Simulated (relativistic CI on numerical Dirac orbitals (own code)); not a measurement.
## Level scheme of Mc¹¹²⁺

Calculated at this level of theory: Dirac-Coulomb-Breit CI, orbitals from a KLI potential per configuration, model QED (radiative potential, 1s self-energy scaled to tabulated hydrogen-like ionisation energies up to Z = 110 and extrapolated), unscaled Slater integrals (own radial code, finite nucleus).

CI space (outside the closed core 1s2): 2s, 2p, 3s, 3p, 3d, 4s, 4p, 4d, 4f, 5s, 5p, 5d, 5f, 5g. Levels of other configurations are missing.

The lowest level is 2s 2S_1/2, with 100 % of that term; Hund's rules for 2s give 2S with J = 1/2, in agreement.

```tsv
No.	Configuration	Term	J	E (eV)	%	Landé g	jj configuration (%)
1	2s	2S	1/2	0.0	100	1.849	2s (100)
2	2p	2P°	1/2	236.6	100	0.510	2p1/2 (100)
3	2p	2P°	3/2	13863.4	100	1.239	2p3/2 (100)
4	3s	2S	1/2	34686.7	100	1.938	3s (100)
5	3p	2P°	1/2	34728.2	100	0.601	3p1/2 (100)
6	3p	2P°	3/2	38800.5	100	1.291	3p3/2 (100)
7	3d	2D	3/2	38802.3	100	0.757	3d3/2 (100)
8	3d	2D	5/2	39630.5	100	1.161	3d5/2 (100)
9	4s	2S	1/2	46126.4	100	1.968	4s (100)
10	4p	2P°	1/2	46140.3	100	0.631	4p1/2 (100)
11	4p	2P°	3/2	47817.5	100	1.310	4p3/2 (100)
12	4d	2D	3/2	47818.8	100	0.776	4d3/2 (100)
13	4f	2F°	5/2	48172.4	100	0.834	4f5/2 (100)
14	4d	2D	5/2	48173.4	100	1.178	4d5/2 (100)
15	4f	2F°	7/2	48335.5	100	1.121	4f7/2 (100)
16	5s	2S	1/2	51153.7	100	1.981	5s (100)
17	5p	2P°	1/2	51159.9	100	0.644	5p1/2 (100)
18	5p	2P°	3/2	51999.2	100	1.319	5p3/2 (100)
19	5d	2D	3/2	52000.0	100	0.784	5d3/2 (100)
20	5f	2F°	5/2	52181.4	100	0.842	5f5/2 (100)
21	5d	2D	5/2	52181.8	100	1.186	5d5/2 (100)
22	5g	2G	7/2	52265.4	100	0.875	5g7/2 (100)
23	5f	2F°	7/2	52265.5	100	1.129	5f7/2 (100)
24	5g	2G	9/2	52314.2	100	1.098	5g9/2 (100)
```

Energies count from the lowest computed level; ° marks odd parity. Filled j subshells are mostly left out of the jj labels.

The mean weight of the leading LS term, summed over parents, in these 24 levels is 100 %, and that of the leading jj configuration (from the same eigenvectors) 100 %.

At this charge energies of transitions that change n are usually good to better than 1 %, and those within a shell (Δn = 0) to a few per cent.

The run behind this took 0.62 s of wall time on one thread (processor not recorded).
